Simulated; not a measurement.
Pd21+, configuration [Ar] 3d6 4p1 (not the ground configuration). Calculated with a radial shooting solver on a logarithmic mesh with Libxc functionals: Dirac Kohn-Sham, RPBE, spin-unpolarised, spherical densities, point nucleus; open shells fill j = l - 1/2 first.

X-ray form factor f0, the Fourier transform of the density (f0(0) = 25):

| sin(theta)/lambda (1/angstrom) | f0 (electrons) |
|---|---|
| 0.05 | 24.950 |
| 0.1 | 24.800 |
| 0.15 | 24.556 |
| 0.2 | 24.221 |
| 0.25 | 23.804 |
| 0.3 | 23.315 |
| 0.4 | 22.157 |
| 0.5 | 20.830 |
| 0.6 | 19.411 |
| 0.8 | 16.538 |
| 1 | 13.879 |
| 1.25 | 11.092 |
| 1.5 | 8.989 |
| 2 | 6.530 |

The calculation behind this took 0.1 s of wall time on one thread (processor not recorded).
